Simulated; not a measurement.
Values are calculated unless marked as measured or tabulated.
Charge is removed step by step from the 6p3/2 level of Sg3+, starting from [Hg] 5f14 6p(1/2: 2, 3/2: 4) 6d3. Level of theory: Dirac Kohn-Sham, PBEsol, spin-unpolarised, spherical densities, point nucleus; open shells fill j = l - 1/2 first (a radial shooting solver on a logarithmic mesh with Libxc functionals).

removed (e)  E - E(0) (eV)  eigenvalue (eV)  E minus straight line (eV)
0                    0.000          -61.905                       0.000
0.1                  6.259          -63.274                      -0.627
0.2                 12.655          -64.652                      -1.117
0.3                 19.189          -66.037                      -1.469
0.4                 25.863          -67.430                      -1.682
0.5                 32.676          -68.831                      -1.755
0.6                 39.629          -70.239                      -1.688
0.7                 46.724          -71.654                      -1.479
0.8                 53.960          -73.077                      -1.129
0.9                 61.339          -74.506                      -0.636
1                   68.862          -75.942                       0.000

Removing the whole electron costs 68.862 eV by Delta-SCF, against 61.905 eV from minus the eigenvalue at the starting occupation. Slater's transition state (half an electron removed) gives 68.831 eV. Integrating minus the eigenvalue over the occupation (Janak's theorem) gives 68.862 eV. The mean slope of the eigenvalue, de/dn, is 14.0 eV per electron.

Time and hardware: 11 timed runs behind this needed 0.22 to 0.23 s of wall time each (median 0.22 s), on one thread (processor not recorded).
